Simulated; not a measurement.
The numbers below are computed, except where a source is named.
How relativity changes the ionisation of the plutonium ion Pu3+ ([Rn] 5f5) to Pu4+ ([Rn] 5f4). Spin-unpolarised spherical Kohn-Sham, BLYP, point nucleus unless stated (finite: rms radius 5.8948 fm), a radial shooting solver on a logarithmic mesh with Libxc functionals. A level marked "c x" has the speed of light scaled by that factor and shares open shells by 2j + 1; other Dirac levels either fill j = l - 1/2 first or share by 2j + 1.

\begin{tabular}{lrrrrr}
level & E(Pu3+) (hartree) & E(Pu4+) (hartree) & IE (eV) & HOMO & <r> HOMO (bohr) \\ \hline
non-rel. & -27012.3188 & -27010.7617 & 42.371 & 5f & 1.185 \\
scalar-rel. & -29570.8954 & -29569.5936 & 35.425 & 5f & 1.295 \\
scalar-rel., finite nucleus & -29548.9841 & -29547.6818 & 35.437 & 5f & 1.295 \\
Dirac, 2j+1 shares & -29691.9143 & -29690.6240 & 35.112 & 5f7/2 & 1.317 \\
Dirac, low j first & -29692.0329 & -29690.7277 & 35.518 & 5f5/2 & 1.289 \\
Dirac, 2j+1 shares, finite nucleus & -29669.5352 & -29668.2444 & 35.126 & 5f7/2 & 1.316 \\
Dirac, c x 5 & -27094.9284 & -27093.3820 & 42.080 & 5f7/2 & 1.189 \\
Dirac, c x 100 & -27012.5235 & -27010.9665 & 42.370 & 5f7/2 & 1.185 \\
\end{tabular}

NIST Atomic Spectra Database: 35.0 eV (semi-empirical). The relativistic part of the total energy of Pu3+ is -2657 hartree (Dirac, 2j+1 shares, finite nucleus), 9.8 % of the non-relativistic value. Spin polarisation and multiplet splitting of open shells are left out at every level.

Beside tabulated values, note that relativity, absent from the non-relativistic runs, is large for the heavy elements, and spin-unpolarised runs miss the spin-polarisation part of the exchange energy of open shells, and scalar-relativistic runs lack spin-orbit coupling.

Timing: 16 timed runs behind this needed 0.13 to 0.2 s of wall time each (median 0.18 s), on one thread (processor not recorded).
